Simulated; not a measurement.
Total energies of Cu(C2H4)(vinyl) (C₄H₇Cu) from the program at PBE0-D4/def2-TZVP, gas phase (1 Eh = 27.2114 eV = 2625.5 kJ/mol). The reference geometry is relaxed at r2SCAN-D4/def2-SVP.

```csv
state,geometry,energy (Eh)
charge 0 singlet,reference,-1796.72608
charge 1 doublet,reference,-1796.42781
charge 0 triplet,relaxed at r2SCAN-D4/def2-SVP,-1796.63066
free Cu atom (doublet),–,-1640.24417
free C atom (triplet),–,-37.80537
free H atom (doublet),–,-0.50104
```

**Question.** Work out the vertical ionisation energy to the doublet.

**Answer.** E(charge 1 doublet) − E(charge 0 singlet) = -1796.42781 − (-1796.72608) = 0.29827 Eh = 8.12 eV. For comparison, −ε of the highest occupied level is 6.21 eV at this level, 1.91 eV less.

**Question.** Which of the charge 0 states is lowest, and how far above it are the others?

**Answer.** The singlet. triplet: -1796.63066 − (-1796.72608) = 0.09542 Eh = 250.5 kJ/mol.

**Question.** What is the binding energy per atom against free atoms?

**Answer.** Atoms: 1 × (-1640.24417) + 4 × (-37.80537) + 7 × (-0.50104) = -1794.97293 Eh. Binding: -1794.97293 − (-1796.72608) = 1.75315 Eh = 47.71 eV, or 3.98 eV for each of 12 atoms (no zero-point energy, no counterpoise term).

Cost: 3 timed runs behind this (PBE0-D4/def2-TZVP single point; inputs of 12 atoms) took 4.3 to 16 s of wall time each, on 2 threads of AMD EPYC 7R13. Launch command: `dft run in.yaml --threads 2 --pin off --events-out ev --progress --plain --max-ram 32768MiB --backend cpu`. The hosts were shared, so the times are rough. The program was a development build.
